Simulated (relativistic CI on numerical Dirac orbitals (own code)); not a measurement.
# Radial parameters of Lr XXXIV

These numbers are calculated, not measured: Dirac-Coulomb-Breit CI, separate exchange-only KLI orbitals for each configuration, model QED (radiative potential, 1s self-energy scaled to tabulated hydrogen-like ionisation energies), unscaled Slater integrals (own radial code, finite nucleus).

Slater integrals F^k, G^k are unscaled and averaged over j, outside the closed core [Kr] 4d10 4f14; ζ comes from projecting the Hamiltonian with its Breit term on Σ l·s of the shell.

- 5s²5p⁶5d²: F^2(5d,5d) = 171690, F^4(5d,5d) = 119070, ζ(5d) = 77531 cm⁻¹; <r>(5d) = 0.6043, <r^2>(5d) = 0.4106 (bohr units).
- 5s²5p⁶5d5f: ζ(5d) = 77714, F^2(5d,5f) = 163630, F^4(5d,5f) = 112270, G^1(5d,5f) = 201990, G^3(5d,5f) = 130490, G^5(5d,5f) = 95823, ζ(5f) = 13573 cm⁻¹; <r>(5d) = 0.6043, <r^2>(5d) = 0.4107, <r>(5f) = 0.6417, <r^2>(5f) = 0.4668 (bohr units).
- 5s²5p⁵5d³: ζ(5p) = 760020, F^2(5d,5d) = 171770, F^4(5d,5d) = 119120, F^2(5p,5d) = 176980, G^1(5p,5d) = 218570, G^3(5p,5d) = 139980, ζ(5d) = 77794 cm⁻¹; <r>(5p) = 0.5564, <r^2>(5p) = 0.347, <r>(5d) = 0.604, <r^2>(5d) = 0.4102 (bohr units).

Question: Give the Racah parameters of the d shell in 5s²5p⁶5d².

Answer: B = F²/49 − 5F⁴/441 = 2154 cm⁻¹ and C = 35F⁴/441 = 9450 cm⁻¹.

Averages of the first 10 configurations, taken without configuration mixing, which lowers the lowest level and can move excited configurations by several eV; other configurations of the list can lie among them:

```tsv
Configuration	Parity	States	Average energy above the lowest level (eV)
5s²5p⁶5d²	even	45	32.8
5s²5p⁶5d5f	odd	140	221.0
5s²5p⁵5d³	odd	720	234.8
5s²5p⁶5d5g	even	180	389.2
5s²5p⁶5d6s	even	20	257.5
5s²5p⁵5d²5f	even	3780	421.3
5s5p⁶5d³	even	240	428.0
5s²5p⁶5f6s	odd	28	446.9
5s²5p⁶5d6p	odd	60	341.6
5s²5p⁵5d²5g	odd	4860	589.8
```

Time and hardware: the calculation behind this took 1.3 s on one thread of Intel Xeon 6975P-C (Granite Rapids). The host was shared with other jobs.
